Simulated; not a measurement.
Molecule: sum formula TaO₂H₂, charge 0, multiplicity 4. The spin state was set by rule; other spins were not relaxed. SMILES: [Ta]([OH])[OH]
Structure (B3LYP-D3(BJ)/def2-TZVP minimum search):
```xyz
5

Ta     0.0000     0.0000     0.0000
O      0.0000     0.0000    -1.9019
H      0.0000     0.0000    -2.8555
O      0.0000     0.0000     1.9019
H      0.0000     0.0000     2.8555
```
Charge 0, spin multiplicity 4.

Wanted: vertical ionisation energy (to the triplet state of charge +1; each state is the SCF solution reached for its spin), in eV. Valence correlation only, unless marked. Open shells are spin-unrestricted. No spin-orbit coupling. Frozen are the shells of the preceding noble gas and the d and f shells that filled before the atom's block. Past Kr the def2 sets carry scalar-relativistic core potentials. 

```tsv
level	program	vertical ionisation energy (eV)
SVWN5/def2-TZVPD	unnamed code	7.21
PBE/def2-TZVPD	unnamed code	7.09
CAM-B3LYP/def2-TZVPD	unnamed code	7.09
CCSD/def2-SVPD	unnamed code	(withheld)
CCSD/def2-TZVPPD	unnamed code	7.01
```

Fill in the missing entries.


- CCSD/def2-SVPD, vertical ionisation energy (eV): 6.98
